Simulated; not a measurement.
U LXXVIII, 15 electrons, occupied as [Ne] 3s2 3p3.

All-electron calculation, non-relativistic Kohn-Sham, LB94 model potential, spin-polarised, spherical densities, point nucleus; open shells are filled with parallel spins first (spin-orbit coupling, left out, can overturn this in heavy ions); relativity is left out, which matters for an element this heavy. Program: a radial shooting solver on a logarithmic mesh with Libxc functionals.

Energy parts (eV):
part                   energy
kinetic             490880.75
electron-nucleus  -1014517.10
Hartree              37995.13
(The LB94 potential has no energy functional, so no total or exchange-correlation energy is given.)

Orbitals (lengths in bohr, moments of r in powers of bohr; r(max) is where P^2 peaks):
orbital  occ.  eigenvalue (eV)   r(max)
1s up       1        -107676.0  0.01091
1s down     1        -107676.1  0.01091
2s up       1        -24174.42  0.05868
2s down     1        -24173.46  0.05872
2p up       3        -23698.09  0.04538
2p down     3        -23688.74  0.04541
3s up       1        -10122.52   0.1520
3s down     1        -10091.08   0.1518
3p up       3        -9937.499   0.1415
3p down     0        -9911.481   0.1412

The highest occupied level is 3p up at -9937.5 eV. The electron density at the nucleus is 5.619e+05 e/bohr^3. The spin density at the nucleus is -6.78 e/bohr^3 (1s -30.17, 2s 60.53, 3s -37.14). Spin moment in Bohr magnetons: 3.

The run behind this took 0.08 s of wall time on one thread (processor not recorded).
